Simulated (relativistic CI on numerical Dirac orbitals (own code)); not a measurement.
Inner-shell lines of Rg88+

These numbers are calculated, not measured: Dirac-Coulomb-Breit CI, separate exchange-only KLI orbitals for each configuration, QED by a radiative potential, valence Slater integrals scaled by 0.85 (own radial code, finite nucleus).

Configurations in the expansion (outside the closed core 2s2 2p6 3s2 3p6): 1s²3d⁵, 1s3d⁵4p. Levels of other configurations are missing.

The table holds the strongest lines. The upper levels have an inner-shell vacancy. Auger decay, open to those above the ionisation limit, is not computed, and radiative decays to configurations outside the model are missing too. Absolute energies can be off by a few tenths of a per cent, and at this charge the scaling can make term splittings too narrow, so close lines can change order. LS names give the leading component, which can be well under half, for lower levels too. Brackets number the levels in order of energy.

```
  E (eV)                  Upper               Lower   A (s⁻¹)  gA (s⁻¹)
186499.5   1s3d⁵4p ²F°7/2 [139]    1s²3d⁵ ²D5/2 [1]  8.23e+15  6.58e+16
186514.7   1s3d⁵4p ⁶P°7/2 [184]    1s²3d⁵ ⁴P5/2 [2]  8.00e+15  6.40e+16
186520.4   1s3d⁵4p ²G°9/2 [239]    1s²3d⁵ ²G7/2 [8]  7.32e+15  7.32e+16
186521.8  1s3d⁵4p ²H°11/2 [226]    1s²3d⁵ ²G9/2 [6]  6.45e+15  7.74e+16
186522.1  1s3d⁵4p ²I°13/2 [205]   1s²3d⁵ ²H11/2 [3]  6.24e+15  8.73e+16
186523.4  1s3d⁵4p ²H°11/2 [210]   1s²3d⁵ ²H11/2 [3]  5.15e+15  6.18e+16
186528.7  1s3d⁵4p ²H°11/2 [275]  1s²3d⁵ ²I13/2 [13]  5.27e+15  6.33e+16
186533.0   1s3d⁵4p ⁶P°7/2 [264]   1s²3d⁵ ⁶S5/2 [11]  8.41e+15  6.73e+16
186538.6   1s3d⁵4p ²F°7/2 [377]   1s²3d⁵ ²D5/2 [27]  8.13e+15  6.50e+16
186539.0  1s3d⁵4p ²H°11/2 [289]   1s²3d⁵ ⁴G9/2 [15]  6.19e+15  7.43e+16
186540.1  1s3d⁵4p ²H°11/2 [362]   1s²3d⁵ ²G9/2 [25]  7.41e+15  8.90e+16
186540.4  1s3d⁵4p ⁴H°13/2 [283]  1s²3d⁵ ⁴G11/2 [12]  6.67e+15  9.34e+16
186541.3   1s3d⁵4p ²G°9/2 [355]   1s²3d⁵ ²G7/2 [23]  6.18e+15  6.18e+16
186541.9  1s3d⁵4p ²K°15/2 [292]  1s²3d⁵ ²I13/2 [13]  7.17e+15  1.15e+17
186542.5   1s3d⁵4p ²H°9/2 [339]   1s²3d⁵ ²G7/2 [20]  6.19e+15  6.19e+16
186542.6  1s3d⁵4p ²I°13/2 [294]  1s²3d⁵ ²I13/2 [13]  4.99e+15  6.99e+16
186552.9   1s3d⁵4p ⁴D°7/2 [388]   1s²3d⁵ ⁴P5/2 [28]  8.69e+15  6.95e+16
186560.1  1s3d⁵4p ²I°13/2 [407]  1s²3d⁵ ²H11/2 [29]  7.11e+15  9.95e+16
186562.6   1s3d⁵4p ²H°9/2 [437]   1s²3d⁵ ²G7/2 [34]  6.92e+15  6.92e+16
186573.0   1s3d⁵4p ²F°7/2 [452]   1s²3d⁵ ²D5/2 [37]  8.85e+15  7.08e+16
```

Run time: the calculation behind this took 0.88 s (wall time) on one thread (processor not recorded).
